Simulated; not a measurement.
Values are calculated unless marked as measured or tabulated.
The dysprosium ion Dy3+, configuration [Xe] 4f9.

Level of theory: non-relativistic Kohn-Sham, PBE, spin-polarised, spherical densities, point nucleus; open shells are filled with parallel spins first (spin-orbit coupling, left out, can overturn this in heavy ions); relativity is left out, which matters for an element this heavy (a radial shooting solver on a logarithmic mesh with Libxc functionals).

Energy parts (eV):
| part | energy |
|---|---|
| total | -316825.82 |
| kinetic | 316735.18 |
| electron-nucleus | -750838.99 |
| Hartree | 124120.75 |
| exchange-correlation | -6842.75 |

Orbitals (lengths in bohr, moments of r in powers of bohr; r(max) is where P^2 peaks; r(90%) holds 90 % of the orbital's charge):
orbital  occ.  eigenvalue (eV)  r(90%)      <r>   r(max)
1s up       1        -50231.71  0.0408  0.02298  0.01524
1s down     1        -50231.71  0.0408  0.02298  0.01524
2s up       1        -8075.151   0.150  0.09766  0.08337
2s down     1        -8075.071   0.150  0.09765  0.08337
2p up       3        -7696.788   0.134  0.08277  0.06486
2p down     3        -7696.743   0.134  0.08277  0.06486
3s up       1        -1813.297   0.367   0.2512   0.2315
3s down     1        -1810.693   0.367   0.2511   0.2314
3p up       3        -1643.355   0.359   0.2410   0.2190
3p down     3        -1640.990   0.359   0.2408   0.2189
3d up       5        -1326.632   0.331   0.2133   0.1744
3d down     5        -1324.938   0.331   0.2131   0.1743
4s up       1        -377.8274   0.811   0.5653   0.5266
4s down     1        -373.2246   0.811   0.5656   0.5266
4p up       3        -310.4734   0.839   0.5775   0.5309
4p down     3        -305.8904   0.840   0.5779   0.5309
4d up       5        -189.8685   0.912   0.6082   0.5353
4d down     5        -185.3277   0.915   0.6094   0.5353
4f up       7         -40.8184    1.29   0.7653   0.5236
4f down     2         -36.6836    1.34   0.7872   0.5260
5s up       1         -71.4463    1.95    1.358    1.224
5s down     1         -69.6563    1.97    1.374    1.236
5p up       3         -52.8092    2.19    1.508    1.330
5p down     3         -51.4103    2.23    1.530    1.346

The highest occupied level is 4f down at -36.684 eV. Summed over all electrons, <r^2> = 35.09 bohr^2, which gives a Langevin (diamagnetic) susceptibility term of -27.8 x 10^-6 cm^3/mol. Virial ratio -V/T = 2.00029. Spin moment in Bohr magnetons: 5. The spin density at the nucleus is 0.129 e/bohr^3 (1s 0.002, 2s -0.340, 3s -4.020, 4s 1.227, 5s 3.259).

Timing: the calculation behind this took 0.3 s of wall time on one thread (processor not recorded).
